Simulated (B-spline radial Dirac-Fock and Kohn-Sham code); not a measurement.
## Core and valence levels of Md

System: neutral mendelevium in the configuration 1s2 2s2 2p6 3s2 3p6 3d10 4s2 4p6 4d10 4f14 5s2 5p6 5d10 5f12 6s2 6p6 6d1 7s2 (an excited configuration); nuclear rms radius 5.8921 fm (A = 258).

Method: Dirac-Fock ΔSCF + Breit + QED. Computed with a radial atomic solver. The model has no electron correlation. Energies are counted from the vacuum level. Subshells whose hole state is unreliable or did not converge are left out.

All terms are in eV, carry their sign (relaxation lowers the binding energy) and add up to the binding energy; ⟨r⟩ is the mean radius of the orbital in the initial state.

| subshell | −ε (Koopmans) | relaxation | Gaunt | retardation | self-energy | vacuum polarisation | binding energy | ⟨r⟩ (bohr) |
| --- | --- | --- | --- | --- | --- | --- | --- | --- |
| K (1s) | 146677.8 | -117.96 | -741.19 | 72.27 | -505.10 | 146.17 | 145531.9 | 0.012 |
| L1 (2s) | 28630.5 | -71.99 | -95.17 | 7.72 | -88.47 | 25.15 | 28407.7 | 0.049 |
| L2 (2p1/2) | 27680.4 | -78.62 | -158.89 | 13.73 | -12.39 | 4.20 | 27448.4 | 0.039 |
| L3 (2p3/2) | 21516.3 | -70.34 | -94.94 | 23.92 | -8.25 | -0.70 | 21366.0 | 0.050 |
| M1 (3s) | 7533.3 | -43.03 | -19.75 | 1.69 | -20.78 | 5.98 | 7457.4 | 0.127 |
| M2 (3p1/2) | 7097.4 | -44.93 | -32.47 | 2.22 | -3.49 | 1.11 | 7019.8 | 0.119 |
| M3 (3p3/2) | 5630.1 | -40.34 | -18.85 | 5.01 | -2.29 | -0.22 | 5573.4 | 0.139 |
| M4 (3d3/2) | 4958.8 | -44.46 | -14.37 | 1.48 | 1.19 | -0.25 | 4902.4 | 0.120 |
| M5 (3d5/2) | 4681.0 | -43.04 | -10.17 | 1.61 | 0.51 | -0.23 | 4629.7 | 0.126 |
| N1 (4s) | 2072.1 | -22.73 | -4.83 | 0.42 | -5.73 | 1.66 | 2040.9 | 0.274 |
| N2 (4p1/2) | 1868.2 | -23.04 | -8.01 | 0.51 | -0.86 | 0.30 | 1837.1 | 0.271 |
| N3 (4p3/2) | 1463.6 | -20.59 | -4.17 | 1.26 | -0.54 | -0.08 | 1439.5 | 0.309 |
| N4 (4d3/2) | 1143.8 | -21.09 | -2.56 | 0.22 | 0.37 | -0.08 | 1120.7 | 0.303 |
| N5 (4d5/2) | 1072.0 | -20.41 | -1.53 | 0.26 | 0.20 | -0.08 | 1050.5 | 0.314 |
| O1 (5s) | 499.4 | -11.22 | -1.16 | 0.09 | -1.52 | 0.44 | 486.1 | 0.561 |
| O2 (5p1/2) | 412.8 | -10.89 | -1.87 | 0.10 | -0.18 | 0.07 | 400.0 | 0.577 |
| O3 (5p3/2) | 308.1 | -9.35 | -0.86 | 0.30 | -0.10 | -0.03 | 298.0 | 0.656 |
| O4 (5d3/2) | 179.3 | -8.44 | -0.36 | 0.02 | 0.12 | -0.03 | 170.6 | 0.717 |
| O5 (5d5/2) | 163.3 | -7.99 | -0.13 | 0.04 | 0.08 | -0.03 | 155.3 | 0.745 |
| O6,7 (5f) | 18.87 | -5.39 | 0.16 | -0.03 | 0.07 | -0.02 | 13.66 | 1.046 |
| P1 (6s) | 78.72 | -3.58 | -0.20 | 0.01 | -0.30 | 0.09 | 74.73 | 1.237 |
| P2 (6p1/2) | 49.97 | -3.23 | -0.29 | 0.01 | -0.01 | 0.01 | 46.46 | 1.362 |
| P3 (6p3/2) | 31.87 | -2.34 | -0.09 | 0.04 | 0.01 | -0.01 | 29.47 | 1.637 |
| P4,5 (6d) | 4.37 | -0.54 | 0.01 | 0.00 | 0.02 | -0.01 | 3.85 | 3.220 |
| Q1 (7s) | 6.47 | -0.35 | -0.01 | 0.00 | -0.02 | 0.01 | 6.09 | 3.789 |

For the deepest level, K (1s), the Breit terms make up -0.460 % of the binding energy, QED -0.247 % and orbital relaxation -0.081 %.
